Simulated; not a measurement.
Values are calculated unless marked as measured or tabulated.
Spin polarisation of the 5f13 shell in the nobelium ion No3+. Start: [Rn] 5f(up 6.5, down 6.5); electrons of 5f are moved from spin down to spin up, other shells keep equal spins. Code: a radial shooting solver on a logarithmic mesh with Libxc functionals. Model: scalar-relativistic Kohn-Sham, PBEsol, spin-polarised, spherical densities, finite nucleus; Fermi nuclear charge, rms radius of each element as measured or else 0.836 A^(1/3) + 0.57 fm.

moment (Bohr magnetons)  E - E(0) (eV)  e(5f up) (eV)  e(5f down) (eV)  6p down minus up (eV)
0                                0.000        -36.734          -36.734                  0.000
0.25                            -0.009        -36.809          -36.658                  0.088
0.5                             -0.038        -36.882          -36.582                  0.177
0.75                            -0.084        -36.955          -36.505                  0.265
1                               -0.150        -37.027          -36.426                  0.354

At moment 1 the spin-polarisation energy is -0.150 eV and the 5f exchange splitting 0.601 eV, that is 0.601 eV per Bohr magneton; E = -I m^2/4 would give I = 0.600 eV.

Timing: 5 timed runs behind this took 0.38 to 0.41 s of wall time each (median 0.4 s), on one thread (processor not recorded).
